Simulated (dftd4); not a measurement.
C8H14Pt (SMILES [CH3][Pt+]([CH3])[CH3].c1cc[cH-]c1), singlet, at a GFN2-xTB geometry (such geometries of metal compounds can be far from the true shape); dftd4 with D4 for bp86.

Here is a job for dftd4.
```
$ dftd4 mol.xyz --func bp86 --charge 0 --json dftd4.json --noedisp --property

# file mol.xyz
23

Pt     0.23665188     0.07965162     0.01883613
C     -1.32198396    -1.60420434     0.38348031
C     -1.30724301    -1.30506731    -1.00612455
C     -1.77317875     0.01982401    -1.16693467
C     -2.02422973     0.56002914     0.11503446
C     -1.76291452    -0.45721237     1.07296765
H     -1.15742121    -2.57858202     0.81840017
H     -1.16058169    -2.02123098    -1.80046326
H     -1.99263019     0.50122224    -2.10810169
H     -2.51441732     1.50049955     0.31654248
H     -1.99379500    -0.40292417     2.12624588
C      1.04055881     1.24735131     1.51785407
H      0.93660734     0.69375328     2.45523805
H      0.44354813     2.16136157     1.57751792
H      2.08619483     1.52599043     1.39779814
C      1.22608262     1.27537804    -1.33756058
H      0.65554629     2.20418710    -1.42720942
H      1.21302328     0.75402307    -2.29894153
H      2.25740630     1.52632325    -1.09548220
C      1.93708907    -1.08479146     0.11594111
H      1.94092812    -1.73377067    -0.76394951
H      1.85853415    -1.70445352     1.01361225
H      2.88312695    -0.54706789     0.15162773
```

Task: Predict the main parts of the log of this dftd4 run.

Result: 
```
                    ____  _____ _____     ____  _  _
      -------------|  _ \|  ___|_   _|---|  _ \| || |------------
     |             | | | | |_    | | ___ | | | | || |_           |
     |             | |_| |  _|   | ||___|| |_| |__   _|          |
     |             |____/|_|     |_|     |____/   |_|            |
     |             ===================================           |
     |            E. Caldeweyher, S. Ehlert & S. Grimme          |
     |          Mulliken Center for Theoretical Chemistry        |
     |                    University of Bonn                     |
      -----------------------------------------------------------

Rational (Becke-Johnson) damping: bp86-D4-ATM
---------------------
  s6         1.0000
  s8         3.3550
  s9         1.0000
  a1         0.4365
  a2         4.9241
 alp        16.0000
--------------------

Atomic data, radii in Ångström:
------------------------------------------------------
   Z          R(cov)      r4/r2   hardness         EN
------------------------------------------------------
  78 Pt       1.4933     3.1155     0.4510     2.2800
   6 C        1.0000     1.6431     0.4220     2.5500
   1 H        0.4267     1.0622     0.4726     2.2000
------------------------------------------------------

Atomic reference systems (in atomic units):
----------------------------------------------------------------------------
   Z        #      CN     q+Z       C6(AA)   #      CN     q+Z       C6(AA)
----------------------------------------------------------------------------
  78 Pt     1  0.0000 18.0000     395.7998   2  1.8607 18.0025     348.7987
            3  6.4686 18.1011     320.7818
   6 C      1  0.0000  6.0000      49.3833   2  0.9189  5.8288      52.1688
            3  1.9079  5.8579      35.6972   4  2.8312  5.7775      35.8445
            5  3.7487  5.7435      28.6317   6  2.9183  5.8956      32.2504
            7  0.8556  6.2103      25.6194
   1 H      1  0.0000  1.0000       7.6362   2  0.8942  1.0000       3.0374
----------------------------------------------------------------------------

Atomic properties (in atomic units):
----------------------------------------------------------------------------
     #    Z              CN          q      C6(AA)        C8(AA)   alpha(0)
----------------------------------------------------------------------------
     1   78 Pt       6.3444     0.3220    300.4118    31239.4271    31.3383
     2    6 C        3.7270    -0.1240     25.6965      743.1878     7.3229
     3    6 C        3.7383    -0.1244     25.6858      742.8768     7.3178
     4    6 C        3.7139    -0.1238     25.7179      743.8051     7.3306
     5    6 C        3.7383    -0.1244     25.6858      742.8768     7.3178
     6    6 C        3.7270    -0.1240     25.6965      743.1878     7.3229
     7    1 H        0.9257     0.0879      1.8994       22.9609     2.1552
     8    1 H        0.9257     0.0877      1.9008       22.9778     2.1560
     9    1 H        0.9257     0.0881      1.8977       22.9402     2.1542
    10    1 H        0.9257     0.0877      1.9008       22.9778     2.1560
    11    1 H        0.9257     0.0879      1.8994       22.9609     2.1552
    12    6 C        3.6828    -0.3098     30.3530      877.8603     7.9789
    13    1 H        0.9241     0.0871      1.9078       23.0625     2.1600
    14    1 H        0.9242     0.0873      1.9054       23.0332     2.1587
    15    1 H        0.9247     0.0885      1.8936       22.8903     2.1519
    16    6 C        3.6834    -0.3098     30.3508      877.7985     7.9783
    17    1 H        0.9241     0.0873      1.9055       23.0344     2.1587
    18    1 H        0.9241     0.0873      1.9055       23.0344     2.1587
    19    1 H        0.9247     0.0884      1.8947       22.9042     2.1526
    20    6 C        3.6828    -0.3098     30.3530      877.8603     7.9789
    21    1 H        0.9242     0.0873      1.9054       23.0332     2.1587
    22    1 H        0.9241     0.0871      1.9078       23.0625     2.1600
    23    1 H        0.9247     0.0885      1.8936       22.8903     2.1519
----------------------------------------------------------------------------

Molecular properties (in atomic units):
----------------------------------------
 molecular C6                6132.3344
 molecular C8              218648.3893
----------------------------------------

Dispersion energy:      -3.6643842473001E-02 Eh

[Info] JSON dump of results written to 'dftd4.json'
```
